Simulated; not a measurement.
C$_{2}$H$_{7}$ClOSi, SMILES `OC(Cl)C[SiH3]`. Total charge 0; spin multiplicity 1.

Z-matrix (Å, degrees):
```
C
Cl 1 1.831
C 1 1.503 2 109.9
O 1 1.376 2 110.4 3 120.9
H 1 1.094 2 102.7 3 -119.3
Si 3 1.885 1 115.1 2 -56.8
H 3 1.096 1 107.3 2 -177.9
H 3 1.094 1 108.7 2 66.7
H 4 0.963 1 109.2 2 62.3
H 6 1.488 3 109.6 1 -41.9
H 6 1.487 3 108.1 1 -160.2
H 6 1.482 3 112.0 1 79.8
```

(1) What are the harmonic wavenumbers in cm⁻¹ at PBE0-D4/def2-TZVP (finite differences of forces, unscaled)? (Best estimate.)

(2) Is this a minimum?

(3) Give the ideal-gas thermochemistry at 298.15 K and 1 bar (rigid rotor, harmonic oscillator; point group C1, symmetry number 1).

(4) And at 400, 500, 600, 800 and 1000 K?

Answers

(1) Computed: 76, 142, 160, 336, 337, 400, 462, 527, 609, 639, 773, 853, 926, 941, 952, 1030, 1122, 1135, 1231, 1295, 1303, 1421, 1450, 2220, 2224, 2252, 3056, 3069, 3113, 3841.

(2) Yes, all 30 modes are real.

(3) Zero-point energy 226.7 kJ/mol; H(298) − E = 247.9 kJ/mol; entropy 350.1 J/(mol·K), of which translation 167.5, rotation 115.7, vibration 66.8; G(298) − E = 143.5 kJ/mol. Modes under 100 cm⁻¹ are hindered rotations or soft bends, so the harmonic entropy is rough.

(4) 
```csv
T (K),H − E (kJ/mol),S (J/mol/K),G − E (kJ/mol)
400,260.7,387.0,105.9
500,275.7,420.3,65.5
600,292.5,451.0,22.0
800,330.5,505.4,-73.8
1000,372.8,552.5,-179.7
```

Wall-clock times of runs on this molecule (12 atoms): PBE0-D4/def2-TZVP relaxation, 37 s; PBE0-D4/def2-TZVP vibrational analysis, 3.5 min. They ran on 4 threads of Arm Neoverse V1. The hosts were shared, and the program was a development build.
